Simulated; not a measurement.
Reactions of CH₆AsNO (`N[AsH]CO`).

Isolated molecules relaxed with PBE0-D4/def2-TZVP; ΔE leaves out vibrations. CBS: MP2 limit from def2 TZ/QZ plus the TZ coupled-cluster correction, frozen cores. This one scheme is used for every species. Double bonds are as drawn, so ΔE can hold a change between cis and trans. Elements past krypton have def2 core potentials. For As, Ga, Te outer-core shells are correlated without core-valence functions, which leaves a few kJ/mol of doubt a bond. Scalar relativity is left out up to krypton. One conformer a species, not always the lowest. Close contacts that the SMILES don't draw, and that count in the energies: O···Ga 2.33 Å in `C[B]([GaH2])CO`.

(1) Order these by ΔE at CCSD(T)/CBS, lowest first. (An estimate is asked.)
A. `N[AsH]CO` → `CN[AsH]O`
B. `N[AsH]CO` + `O/C=C\Cl` → `N[AsH]O` + `OC/C=C/Cl`
C. `N[AsH]CO` + H₂Te → `N[AsH][TeH]` + CH₃OH
D. `N[AsH]CO` + H₂ → `N[AsH2]` + CH₃OH
E. `N[AsH]CO` + `[OH][Al]([SH])[Cl]` → `N[AsH]S` + `O[CH2][Al]([OH])[Cl]`
F. `N[AsH]CO` + `C[B]([GaH2])[TeH]` → `N[AsH][TeH]` + `C[B]([GaH2])CO`
G. `N[AsH]CO` → `OCN[AsH2]`
H. `N[AsH]CO` + `BN(C)C` → `OC[AsH2]` + `BN(C)CN`

Largest T1 diagnostic: 0.014, for `C[B]([GaH2])[TeH]`.

Answers

(1) C (-90.2 kJ/mol), B (-66.7 kJ/mol), A (-57.4 kJ/mol), D (-41.1 kJ/mol), F (-25.2 kJ/mol), G (+10.4 kJ/mol), H (+34.1 kJ/mol), E (+77.1 kJ/mol).

Wall-clock times of runs on species here: PBE0-D4/def2-TZVP vibrational analysis (14 runs), 0.15 s to 5 min each. They ran on 2 to 4 threads of various AMD EPYC, Arm Neoverse and Intel Xeon processors (where recorded), plus one NVIDIA H100 GPU for one of the runs. Some shared hosts and GPUs; development build.
